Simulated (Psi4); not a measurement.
Here is a job for Psi4.
```
memory 2 GB

molecule {
0 2
  F     1.33263497   -1.34508685   -0.09956568
  C     0.89342460   -0.10323390   -0.22295752
  F     1.69497119    0.76164160    0.37691203
  C    -0.59425481    0.11916949   -0.07500397
  F    -1.03231455   -0.08973964    1.18180137
  F    -0.91885164    1.36923302   -0.39550019
  F    -1.27588651   -0.70667185   -0.86500654
}

set basis sto-3g
set reference uhf
set puream false

energy('ccsd')
print_variables()
```

Problem. What does this run give for the total energy, MP2 correlation energy, number of basis functions, coupled-cluster correlation energy (without the perturbative part)?

Solution. 
The total energy comes out as -565.1615 Eh and the MP2 correlation energy is -0.1642 Eh. The number of basis functions is 35 and the coupled-cluster correlation energy (without the perturbative part) is -0.2055 Eh.

These values belong to the state on which the SCF converged, which isn't shown to be the lowest.
